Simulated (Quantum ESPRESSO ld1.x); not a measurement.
Results of a calculation; reference values are marked as such.
Input file for ld1.x (Quantum ESPRESSO 7.5):

```
 &input
    zed=90.0,
    iswitch=1,
    rel=0,
    dft='REVPBE',
    config='[Rn] 6d1 7s2',
    relpert=.true.,
    prefix='ld1',
    max_out_wfc=37,
    file_charge='ld1.rho',
 /
```

Command: `OMP_NUM_THREADS=1 ld1.x < ld1.in > ld1.out`

It prints:

```
     Program LD1 v.7.5 starts

     --------------------------- All-electron run ----------------------------

     atomic number is 90.00
     dft =REVPBE   lsd =0 sic =0 latt =0  beta=0.20 tr2=1.0E-14
     Exchange-correlation= REVPBE
                           (   1   4   4   4   0   0   0)
     mesh =2015 r(mesh) = 100.70448 a.u. xmin = -7.00 dx = 0.00800
     1 Ry =  13.60569312 eV, c = 137.03599908

     n l     nl                  e(Ry)          e(Ha)          e(eV)
     1 0     1S 1( 2.00)     -7053.9080     -3526.9540    -95973.3080
     2 0     2S 1( 2.00)     -1217.8860      -608.9430    -16570.1835
     2 1     2P 1( 6.00)     -1177.2618      -588.6309    -16017.4626
     3 0     3S 1( 2.00)      -304.8784      -152.4392     -4148.0825
     3 1     3P 1( 6.00)      -285.1346      -142.5673     -3879.4545
     4 0     4S 1( 2.00)       -76.3189       -38.1595     -1038.3717
     4 1     4P 1( 6.00)       -67.2964       -33.6482      -915.6143
     3 2     3D 1(10.00)      -248.2807      -124.1403     -3378.0306
     5 0     5S 1( 2.00)       -17.1781        -8.5891      -233.7202
     5 1     5P 1( 6.00)       -13.7589        -6.8794      -187.1988
     4 2     4D 1(10.00)       -50.5132       -25.2566      -687.2670
     6 0     6S 1( 2.00)        -3.2206        -1.6103       -43.8191
     5 2     5D 1(10.00)        -7.8314        -3.9157      -106.5515
     4 3     4F 1(14.00)       -27.3588       -13.6794      -372.2356
     6 1     6P 1( 6.00)        -2.2408        -1.1204       -30.4873
     6 2     6D 1( 1.00)        -0.8375        -0.4187       -11.3946
     7 0     7S 1( 2.00)        -0.6543        -0.3271        -8.9018

     relativistic eigenvalues in first order perturbation theory

     n l j   nl                  e(Ry)          e(Ha)          e(eV)
     1 0 0.5 1S 1            -7914.8287     -3957.4144   -107686.7310
     2 0 0.5 2S 1            -1453.2614      -726.6307    -19772.6280
     2 1 0.5 2P 1            -1406.9426      -703.4713    -19142.4295
     2 1 1.5 2P 1            -1222.1810      -611.0905    -16628.6192
     3 0 0.5 3S 1             -368.0632      -184.0316     -5007.7550
     3 1 0.5 3P 1             -345.4512      -172.7256     -4700.1030
     3 1 1.5 3P 1             -303.9524      -151.9762     -4135.4825
     4 0 0.5 4S 1              -93.8848       -46.9424     -1277.3674
     4 1 0.5 4P 1              -83.4120       -41.7060     -1134.8785
     4 1 1.5 4P 1              -72.8675       -36.4338      -991.4130
     3 2 1.5 3D 1             -265.1961      -132.5981     -3608.1770
     3 2 2.5 3D 1             -253.6964      -126.8482     -3451.7150
     5 0 0.5 5S 1              -21.5973       -10.7987      -293.8463
     5 1 0.5 5P 1              -17.5304        -8.7652      -238.5138
     5 1 1.5 5P 1              -15.1013        -7.5507      -205.4637
     4 2 1.5 4D 1              -55.0630       -27.5315      -749.1705
     4 2 2.5 4D 1              -52.4143       -26.2071      -713.1326
     6 0 0.5 6S 1               -4.1097        -2.0548       -55.9153
     5 2 1.5 5D 1               -8.7253        -4.3626      -118.7137
     5 2 2.5 5D 1               -8.2264        -4.1132      -111.9262
     4 3 2.5 4F 1              -28.6051       -14.3025      -389.1921
     4 3 3.5 4F 1              -27.8575       -13.9288      -379.0212
     6 1 0.5 6P 1               -2.8994        -1.4497       -39.4481
     6 1 1.5 6P 1               -2.4770        -1.2385       -33.7010
     6 2 1.5 6D 1               -0.9350        -0.4675       -12.7212
     6 2 2.5 6D 1               -0.8811        -0.4405       -11.9875
     7 0 0.5 7S 1               -0.7896        -0.3948       -10.7433

     final scf error:  6.6E-15 reached in  29 iterations

     Etot =  -48727.201372 Ry,  -24363.600686 Ha, -662967.348616 eV

     Ekin =   48717.177516 Ry,   24358.588758 Ha,  662830.967096 eV
     Encl = -115521.023020 Ry,  -57760.511510 Ha,-1571743.588464 eV
     Eh   =   18915.910142 Ry,    9457.955071 Ha,  257364.068532 eV
     Exc  =    -839.266010 Ry,    -419.633005 Ha,  -11418.795780 eV

     normalization and overlap integrals

     s(1S/1S) =  1.000000  <r> =   0.0168  <r2> =    0.0004  r(max) =   0.0112
     s(1S/2S) = -0.000000
     s(1S/3S) =  0.000000
     s(1S/4S) = -0.000000
     s(1S/5S) = -0.000000
     s(1S/6S) = -0.000000
     s(1S/7S) = -0.000000
     s(2S/2S) =  1.000000  <r> =   0.0704  <r2> =    0.0058  r(max) =   0.0606
     s(2S/3S) = -0.000000
     s(2S/4S) =  0.000000
     s(2S/5S) = -0.000000
     s(2S/6S) = -0.000000
     s(2S/7S) = -0.000000
     s(2P/2P) =  1.000000  <r> =   0.0594  <r2> =    0.0043  r(max) =   0.0469
     s(2P/3P) = -0.000000
     s(2P/4P) =  0.000000
     s(2P/5P) = -0.000000
     s(2P/6P) = -0.000000
     s(3S/3S) =  1.000000  <r> =   0.1756  <r2> =    0.0351  r(max) =   0.1634
     s(3S/4S) =  0.000000
     s(3S/5S) = -0.000000
     s(3S/6S) = -0.000000
     s(3S/7S) = -0.000000
     s(3P/3P) =  1.000000  <r> =   0.1666  <r2> =    0.0321  r(max) =   0.1532
     s(3P/4P) =  0.000000
     s(3P/5P) = -0.000000
     s(3P/6P) = -0.000000
     s(4S/4S) =  1.000000  <r> =   0.3765  <r2> =    0.1594  r(max) =   0.3578
     s(4S/5S) = -0.000000
     s(4S/6S) = -0.000000
     s(4S/7S) = -0.000000
     s(4P/4P) =  1.000000  <r> =   0.3765  <r2> =    0.1605  r(max) =   0.3549
     s(4P/5P) = -0.000000
     s(4P/6P) = -0.000000
     s(3D/3D) =  1.000000  <r> =   0.1445  <r2> =    0.0243  r(max) =   0.1196
     s(3D/4D) =  0.000000
     s(3D/5D) =  0.000000
     s(3D/6D) = -0.000000
     s(5S/5S) =  1.000000  <r> =   0.7850  <r2> =    0.6873  r(max) =   0.7410
     s(5S/6S) = -0.000000
     s(5S/7S) = -0.000000
     s(5P/5P) =  1.000000  <r> =   0.8208  <r2> =    0.7547  r(max) =   0.7712
     s(5P/6P) = -0.000000
     s(4D/4D) =  1.000000  <r> =   0.3739  <r2> =    0.1606  r(max) =   0.3438
     s(4D/5D) = -0.000000
     s(4D/6D) = -0.000000
     s(6S/6S) =  1.000000  <r> =   1.7199  <r2> =    3.2925  r(max) =   1.5844
     s(6S/7S) = -0.000000
     s(5D/5D) =  1.000000  <r> =   0.9201  <r2> =    0.9594  r(max) =   0.8354
     s(5D/6D) = -0.000000
     s(4F/4F) =  1.000000  <r> =   0.3637  <r2> =    0.1548  r(max) =   0.2929
     s(6P/6P) =  1.000000  <r> =   1.9144  <r2> =    4.1005  r(max) =   1.7301
     s(6D/6D) =  1.000000  <r> =   2.6561  <r2> =    8.0779  r(max) =   2.2171
     s(7S/7S) =  1.000000  <r> =   4.1264  <r2> =   18.9390  r(max) =   3.7591

     ------------------------ End of All-electron run ------------------------
```

Run on one thread of a shared host, so times are rough (Intel(R) Xeon(R) Processor @ 2.60GHz): 0.62 s of CPU time, 0.66 s wall, 29 iterations on 2015 mesh points.
